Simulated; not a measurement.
`CC#[N+][In-]([OH])([OH])[OH]` at its PBE0-D4/def2-TZVP geometry, where that method's forces vanish. The species carries charge 0 and has multiplicity 1. In takes the def2 core potential.

| atom | x (Å) | y (Å) | z (Å) |
| --- | --- | --- | --- |
| C1 | 2.268 | 2.033 | 0.400 |
| C2 | 1.208 | 1.070 | 0.223 |
| N3 | 0.368 | 0.307 | 0.084 |
| In4 | -1.377 | -1.236 | -0.242 |
| O5 | -0.243 | -2.847 | -0.545 |
| O6 | -2.194 | -0.338 | -1.825 |
| O7 | -2.251 | -1.011 | 1.536 |
| H8 | 2.057 | 2.656 | 1.270 |
| H9 | 3.215 | 1.513 | 0.550 |
| H10 | 2.340 | 2.665 | -0.487 |
| H11 | -0.280 | -3.444 | 0.205 |
| H12 | -2.033 | -0.837 | -2.629 |
| H13 | -3.078 | -0.530 | 1.460 |

**Question.** For each bond, give half the difference of the two atoms' forces along it (eV/Å; positive pushes the atoms apart) under PBE-D4, r2SCAN-D4, B3LYP-D4, ωB97M-V in def2-TZVPP. (Best estimate.)

**Answer.** Computed: 
| bond | length (Å) | PBE-D4 | r2SCAN-D4 | B3LYP-D4 | ωB97M-V |
| --- | --- | --- | --- | --- | --- |
| C1–C2 | 1.443 | -0.80 | -0.34 | 0.15 | 0.48 |
| C1–H8 | 1.091 | 0.14 | 0.00 | -0.05 | -0.13 |
| C1–H9 | 1.091 | 0.14 | 0.00 | -0.05 | -0.13 |
| C1–H10 | 1.091 | 0.14 | 0.00 | -0.05 | -0.13 |
| C2–N3 | 1.143 | 1.46 | 0.63 | -0.08 | -0.37 |
| N3–In4 | 2.351 | -0.70 | -0.31 | 0.01 | 0.11 |
| In4–O5 | 1.994 | 0.17 | 0.06 | 0.13 | 0.01 |
| In4–O6 | 1.994 | 0.17 | 0.06 | 0.13 | 0.00 |
| In4–O7 | 1.994 | 0.17 | 0.06 | 0.13 | 0.01 |
| O5–H11 | 0.960 | 0.41 | 0.05 | -0.02 | -0.06 |
| O6–H12 | 0.960 | 0.42 | 0.05 | -0.01 | -0.05 |
| O7–H13 | 0.960 | 0.41 | 0.05 | -0.02 | -0.06 |

B3LYP here is the variant with VWN-RPA as its local correlation; programs differ in this.

Wall times of runs on this molecule (13 atoms): PBE-D4/def2-TZVPP single point, 6 s; PBE0-D4/def2-TZVPP single point, 8 s; B3LYP-D4/def2-TZVPP single point, 11 s; B97M-V/def2-TZVPP single point, 18 s; PBE0-D4/def2-TZVP relaxation, 51 s; PBE0-D4/def2-TZVP vibrational analysis, 11 min. They ran on 4 threads of Arm Neoverse V1. The hosts were shared with other jobs. The program was a development build.
